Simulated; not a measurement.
# BFH2NS: structure from calculated spectroscopic constants

These gas-phase data were calculated for one isomer of BFH2NS at B3LYP-D3(BJ)/def2-SVP (harmonic, unscaled wavenumbers; equilibrium rotational constants with average atomic masses):

```
rotational constants            : 9.728, 4.549, 3.099 GHz
all wavenumbers above 1500 cm⁻¹ : 3709, 3600, 1584
dipole moment                   : 2.57 D (PBE0/def2-TZVPD)
```

Candidates:

(1) `NB(F)[S]`, a doublet
(2) `FBN[S]`, a doublet

Assign the data to one candidate and say why.

Candidate (1). No mode falls between 2350 and 2900 cm⁻¹, where the B–H stretch of (2) would stand.

The same quantities for all candidates:

|  | rotational constants (GHz) | wavenumbers above 1500 cm⁻¹ | dipole (D) | E above the lowest, B3LYP-D3(BJ)/def2-SVP (kcal/mol) |
| --- | --- | --- | --- | --- |
| (1) | 9.728, 4.549, 3.099 | 3709, 3600, 1584 | 2.57 | 0.0 |
| (2) | 51.4, 2.521, 2.403 | 3514, 2685 | 0.88 | 25.0 |

Harmonic stretches to hydrogen usually lie a few per cent above observed fundamentals. Each candidate is one conformer. Open shells are spin-unrestricted. Programs: an electronic-structure code.

Run times: 6 timed runs behind this (inputs of 6 atoms) took 14 to 73 s of wall time each (median 36 s), on one thread of Arm Neoverse V1. Launch command: `dft run input.yaml --threads 1 --pin off --max-ram 2610MiB --events-out events.jsonl --progress --plain --runs-dir runs`. The hosts were shared, so the times are rough. The program was a development build.
